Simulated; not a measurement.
Input (CCSD(T)/def2-SVPD):

Input:
```yaml
crystal:
  periodic: [false, false, false]
  atoms:
    - {symbol: Ta, position_ang: [0.03976536, -0.05345324, -0.14586399]}
    - {symbol: O, position_ang: [-1.37772216, -0.95935198, 0.30020135]}
    - {symbol: O, position_ang: [-0.46897159, 1.59327137, -0.38748859]}
    - {symbol: F, position_ang: [1.31896428, -0.12991871, 1.26070772]}
basis:
  gaussian:
    orbitals: def2-SVPD
total_charge: -1
magnetization: {spin_polarized: true, initial_magnetization: 1}
correlation: {method: ccsd_t, electrons: outside_noble_gas}
```

Output:

```
Functional definition: HF
integrals: 0.23 GiB planned
983 factors; integrals over basis functions are off by at most 3.6e-4 eV
mean field: 0.44 GiB planned
mean field evaluation 1: about -8305.6432 eV, gradient 4.2e1 eV
mean field evaluation 2: about -8305.7885 eV, gradient 4.2e1 eV
mean field evaluation 4: about -8314.0303 eV, gradient 2.8e0 eV
mean field evaluation 8: about -8314.2471 eV, gradient 5.3e-1 eV
mean field evaluation 16: about -8314.2594 eV, gradient 1.7e-6 eV
mean field evaluation 32: about -8288.3962 eV, gradient 1.0e1 eV
mean field evaluation 64: about -8314.2193 eV, gradient 9.2e-1 eV
mean field evaluation 96: about -8311.6795 eV, gradient 5.2e-1 eV
mean field evaluation 128: about -8310.8413 eV, gradient 3.8e-3 eV
mean field evaluation 160: about -8309.0514 eV, gradient 1.7e0 eV
mean field evaluation 192: about -8298.8151 eV, gradient 6.0e1 eV
mean field evaluation 224: about -8304.7794 eV, gradient 2.4e1 eV
mean field evaluation 256: about -8314.2594 eV, gradient 3.7e-4 eV
mean field evaluation 288: about -8310.4356 eV, gradient 2.0e0 eV
mean field evaluation 320: about -8307.6591 eV, gradient 2.7e1 eV
mean field evaluation 352: about -8308.9604 eV, gradient 9.2e-2 eV
mean field evaluation 384: about -8310.8868 eV, gradient 7.1e-2 eV
mean field evaluation 416: about -8308.6906 eV, gradient 1.3e0 eV
mean field -8314.25940375 eV, -305.5433974804 hartree, gradient 2.6e-6 eV, S^2 0.764570; 6 other end points of the search recorded, 0 dependent functions left out
determinant -8314.25940375 eV, -305.5433974804 hartree, with singles and doubles -8334.32508158 eV, -306.2807975397 hartree
determinant -8311.67035741 eV, -305.4482517822 hartree, with singles and doubles -8331.75841815 eV, -306.1864743983 hartree
determinant -8310.93428841 eV, -305.4212017454 hartree, with singles and doubles -8330.53523039 eV, -306.1415230773 hartree
determinant -8310.88775214 eV, -305.4194915692 hartree, with singles and doubles -8330.53951669 eV, -306.1416805960 hartree
determinant -8310.84133235 eV, -305.4177856731 hartree, with singles and doubles -8330.61657199 eV, -306.1445123260 hartree
7 core orbitals not correlated
reference -8314.25940375 eV, -305.5433974804 hartree; 13, 12 occupied and 84, 85 virtual orbitals, 983 factors
second order -20.89791123 eV of doubles, -0.00000000 eV of singles
coupled cluster: 0.71 GiB planned
cycle   1  -20.03195210 eV  change   -3.1e-1 eV  update   3.7e-2
cycle   2  -20.08172870 eV  change   -5.0e-2 eV  update   9.6e-3
cycle   3  -20.07879233 eV  change    2.9e-3 eV  update   6.2e-3
cycle   4  -20.08418209 eV  change   -5.4e-3 eV  update   1.8e-3
cycle   5  -20.08329690 eV  change    8.9e-4 eV  update   9.9e-4
cycle   6  -20.08432756 eV  change   -1.0e-3 eV  update   5.1e-4
cycle   7  -20.08413484 eV  change    1.9e-4 eV  update   2.8e-4
cycle   8  -20.08424668 eV  change   -1.1e-4 eV  update   1.2e-4
cycle   9  -20.08422517 eV  change    2.2e-5 eV  update   5.4e-5
cycle  10  -20.08422726 eV  change   -2.1e-6 eV  update   2.6e-5
perturbative correction -0.92548217 eV, -0.0340108423 hartree
Total energy: -8335.26911318 eV, -306.3154900609 hartree
```

This state (charge -1, doublet) is run at the relaxed geometry of the species with charge 0 and multiplicity 1.
